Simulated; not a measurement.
Reactions of C₂H₉SbSi, SMILES `C[SiH2][CH2][SbH2]`.

Isolated molecules relaxed with PBE0-D4/def2-TZVP; ΔE leaves out vibrations. CBS: MP2 limit from def2 TZ/QZ plus the TZ coupled-cluster correction, frozen cores. This one scheme is used for every species. Functionals use def2-TZVPP. def2 core potentials past Kr. For I, Sb outer-core shells are correlated without core-valence functions, which leaves a few kJ/mol of doubt a bond. One conformer a species, not always the lowest.

```
                                                                                  reaction  ωB97M-V (eV)  PBE-D4 (eV)  CCSD/CBS(def2) (eV)  CCSD(T)/CBS(def2) (eV)
                             `C[SiH2][CH2][SbH2]` + `BNB` → `BN(B)[SiH2]C` + `[CH3][SbH2]`         -0.28        -0.20                -0.29                   -0.28
   `C[SiH2][CH2][SbH2]` + `[F][AlH][O][SiH3]` → `[SiH3][O][SbH2]` + `C[SiH2][CH2][AlH][F]`          1.25         1.18                 1.34                    1.33
                    `C[SiH2][CH2][SbH2]` + `NC[SiH3]` → `N[CH]([SiH3])[SbH2]` + `C[SiH2]C`          0.06         0.00                 0.07                    0.05
                                      `C[SiH2][CH2][SbH2]` + HI → `[SbH2][I]` + `C[SiH2]C`         -1.14        -1.16                -1.16                   -1.12
`C[SiH2][CH2][SbH2]` + `[CH3][Al]([SH])[Cl]` → `C[S][Al]([CH3])[Cl]` + `[SiH3][CH2][SbH2]`          0.63         0.58                 0.63                    0.62
                                    `C[SiH2][CH2][SbH2]` + H₂S → `[SH][SbH2]` + `C[SiH2]C`         -0.67        -0.71                -0.65                   -0.62
                    `C[SiH2][CH2][SbH2]` + `[F][AlH2]` → `C[SiH2][CH2][AlH][F]` + `[SbH3]`         -0.43        -0.42                -0.34                   -0.33
                                           `C[SiH2][CH2][SbH2]` → `[CH3][Sb]([CH3])[SiH3]`         -0.02        -0.14                -0.11                   -0.12
                                    `C[SiH2][CH2][SbH2]` + H₂O → `[OH][SbH2]` + `C[SiH2]C`         -0.16        -0.15                -0.09                   -0.06
                                   `C[SiH2][CH2][SbH2]` + `CCl` → `[SbH3]` + `C[SiH2]CCCl`          0.17         0.18                 0.25                    0.26
```

Largest T1 diagnostic: 0.014, for `[OH][SbH2]`.

Wall times of runs on species here (2 to 14 atoms): PBE-D4/def2-TZVPP single point (24 runs), 0.2 to 5.5 s each on 2 to 4 threads; PBE0-D4/def2-TZVPP single point (24 runs), 0.2 to 6.5 s each on 2 to 4 threads; B97M-V/def2-TZVPP single point (22 runs), 0.55 to 75 s each on 2 to 4 threads; PBE0-D4/def2-TZVP relaxation (24 runs), 0.6 s to 2.8 min each on 2 to 4 threads; CCSD(T)/def2-TZVPP single point (24 runs), 0.3 s to 11 min each on 2 to 4 threads, plus one NVIDIA H100 GPU for one of the runs; PBE0-D4/def2-TZVP vibrational analysis (22 runs), 0.8 s to 6.4 min each on 2 to 4 threads. They ran on various AMD EPYC, Arm Neoverse and Intel Xeon processors (where recorded). Some hosts and some GPUs were shared, and the program was a development build.
